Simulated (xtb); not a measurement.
xtb input (GFN-FF):

```bash
xtb mol.xyz --gfnff --opt tight --chrg 0 --uhf 2
```
mol.xyz:
```
2

Ti    -0.00000000    -0.00000000    -0.42998028
O      0.00000000     0.00000000     1.18244578
```

Output:

```
-----------------------------------------------------------
     |                   =====================                   |
     |                           x T B                           |
     |                   =====================                   |
     |                         S. Grimme                         |
     |          Mulliken Center for Theoretical Chemistry        |
     |                    University of Bonn                     |
      -----------------------------------------------------------

   xtb is free software: you can redistribute it and/or modify it under
   the terms of the GNU Lesser General Public License as published by
   the Free Software Foundation, either version 3 of the License, or
   (at your option) any later version.

   xtb is distributed in the hope that it will be useful,
   but WITHOUT ANY WARRANTY; without even the implied warranty of
   MERCHANTABILITY or FITNESS FOR A PARTICULAR PURPOSE.  See the
   GNU Lesser General Public License for more details.

   Cite this work as:
   * C. Bannwarth, E. Caldeweyher, S. Ehlert, A. Hansen, P. Pracht,
     J. Seibert, S. Spicher, S. Grimme, WIREs Comput. Mol. Sci., 2020, 11,
     e01493. DOI: 10.1002/wcms.1493

   for GFN2-xTB:
   * C. Bannwarth, S. Ehlert and S. Grimme., J. Chem. Theory Comput., 2019,
     15, 1652-1671. DOI: 10.1021/acs.jctc.8b01176
   for GFN1-xTB:
   * S. Grimme, C. Bannwarth, P. Shushkov, J. Chem. Theory Comput., 2017,
     13, 1989-2009. DOI: 10.1021/acs.jctc.7b00118
   for GFN0-xTB:
   * P. Pracht, E. Caldeweyher, S. Ehlert, S. Grimme, ChemRxiv, 2019, preprint.
     DOI: 10.26434/chemrxiv.8326202.v1
   for GFN-FF:
   * S. Spicher and S. Grimme, Angew. Chem. Int. Ed., 2020, 59, 15665-15673.
     DOI: 10.1002/anie.202004239

   for ALPB and GBSA implicit solvation:
   * S. Ehlert, M. Stahn, S. Spicher, S. Grimme, J. Chem. Theory Comput.,
     2021, 17, 4250-4261. DOI: 10.1021/acs.jctc.1c00471

   for ddCOSMO and CPCM-X implicit solvation:
   * M. Stahn, S. Ehlert, S. Grimme, J. Phys. Chem. A,
     2023, XX, XXXX-XXXX. DOI: 10.1021/acs.jpca.3c04382

   for DFT-D4:
   * E. Caldeweyher, C. Bannwarth and S. Grimme, J. Chem. Phys., 2017,
     147, 034112. DOI: 10.1063/1.4993215
   * E. Caldeweyher, S. Ehlert, A. Hansen, H. Neugebauer, S. Spicher,
     C. Bannwarth and S. Grimme, J. Chem. Phys., 2019, 150, 154122.
     DOI: 10.1063/1.5090222
   * E. Caldeweyher, J.-M. Mewes, S. Ehlert and S. Grimme, Phys. Chem. Chem. Phys.
     2020, 22, 8499-8512. DOI: 10.1039/D0CP00502A

   for sTDA-xTB:
   * S. Grimme and C. Bannwarth, J. Chem. Phys., 2016, 145, 054103.
     DOI: 10.1063/1.4959605

   in the mass-spec context:
   * V. Asgeirsson, C. Bauer and S. Grimme, Chem. Sci., 2017, 8, 4879.
[...]

........................................................................
.............................. CYCLE    5 ..............................
........................................................................
     iter. time                 ...        0 min,  0.000 sec
 * total energy  :    -0.2777546 Eh     change       -0.4427019E-07 Eh
   gradient norm :     0.0000879 Eh/α   predicted    -0.5781623E-07 (  30.60%)
   displ. norm   :     0.0003180 α      lambda       -0.2111369E-07
   maximum displ.:     0.0003180 α      in ANC's #1, #1, #1, ...

   *** GEOMETRY OPTIMIZATION CONVERGED AFTER 5 ITERATIONS ***

------------------------------------------------------------------------
 total energy gain   :        -0.0019518 Eh       -1.2247 kcal/mol
 total RMSD          :         0.0869816 a0        0.0460 Å
 total power (kW/mol):        -1.0248656 (step)-8731.6531 (real)
------------------------------------------------------------------------

 ANCopt (total)                0 d,  0 h,  0 min,  0.001 sec
 optimizer setup                ...        0 min,  0.000 sec ( 12.454%)
 model hessian                  ...        0 min,  0.000 sec (  3.492%)
 ANC generation                 ...        0 min,  0.000 sec ( 13.994%)
 coordinate transformation      ...        0 min,  0.000 sec (  2.671%)
 single point calculation       ...        0 min,  0.000 sec ( 13.757%)
 optimization log               ...        0 min,  0.000 sec ( 11.351%)
 hessian update                 ...        0 min,  0.000 sec (  1.188%)
 rational function              ...        0 min,  0.000 sec ( 17.786%)

================
 final structure:
================
2
 xtb: 6.7.1 (edcfbbe)
Ti           0.00000000000000        0.00000000000000       -0.38395158094439
O            0.00000000000000        0.00000000000000        1.13641708094439
Note: The following floating-point exceptions are signalling: IEEE_DIVIDE_BY_ZERO IEEE_UNDERFLOW_FLAG IEEE_DENORMAL
normal termination of xtb

 Bond Distances (Angstroems)
 ---------------------------
Ti1-O2=1.5204        O2-Ti1=1.5204
 Ti O  Rav=1.5204 sigma=0.0000  Rmin=1.5204  Rmax=1.5204     1

 selected bond angles (degree)
 --------------------

 selected dihedral angles (degree)
 ---------------------------------

           -------------------------------------------------
          |                Final Singlepoint                |
           -------------------------------------------------
         :::::::::::::::::::::::::::::::::::::::::::::::::::::
         ::                     SUMMARY                     ::
         :::::::::::::::::::::::::::::::::::::::::::::::::::::
         :: total energy              -0.277754584107 Eh    ::
         :: gradient norm              0.000087891835 Eh/a0 ::
         ::.................................................::
         :: bond energy               -0.152124981107 Eh    ::
         :: angle energy               0.000000000000 Eh    ::
         :: torsion energy             0.000000000000 Eh    ::
         :: repulsion energy           0.002418680485 Eh    ::
         :: electrostat energy        -0.127688245398 Eh    ::
         :: dispersion energy         -0.000360038086 Eh    ::
         :: HB energy                  0.000000000000 Eh    ::
         :: XB energy                  0.000000000000 Eh    ::
         :: bonded atm energy          0.000000000000 Eh    ::
         :: external energy            0.000000000000 Eh    ::
         :: add. restraining           0.000000000000 Eh    ::
         :: total charge              -0.000000000000 e     ::
         :::::::::::::::::::::::::::::::::::::::::::::::::::::

           -------------------------------------------------
          |                Property Printout                |
           -------------------------------------------------

molecular dipole:
                 x           y           z       tot (Debye)
 q only:        0.000       0.000      -1.363       3.463
           -------------------------------------------------
          |                Geometry Summary                 |
           -------------------------------------------------

      molecular mass/u    :       63.8661499
   center of mass at/Å    :        0.0000000       0.0000000      -0.0030770
  moments of inertia/u·Å² :        0.0000000E+00   0.2771819E+02   0.2771819E+02
rotational constants/cm⁻¹ :             Infinity   0.6081794E+00   0.6081794E+00

 * 1 selected distances

     #   Z          #   Z                                           value/Å
     0   0          0   0                                         0.0000000 (max)

 * 0 distinct bonds (by element types)

   Z      Z             #   av. dist./Å        max./Å        min./Å

optimized geometry written to: xtbopt.xyz

           -------------------------------------------------
          | TOTAL ENERGY               -0.277754584107 Eh   |
          | GRADIENT NORM               0.000087891835 Eh/α |
           -------------------------------------------------
########################################################################
[WARNING] Runtime exception occurred
-1- gfnff_setup: Could not read topology file.
########################################################################

------------------------------------------------------------------------
------------------------------------------------------------------------
 total:
 SCF:
 ANC optimizer:
```
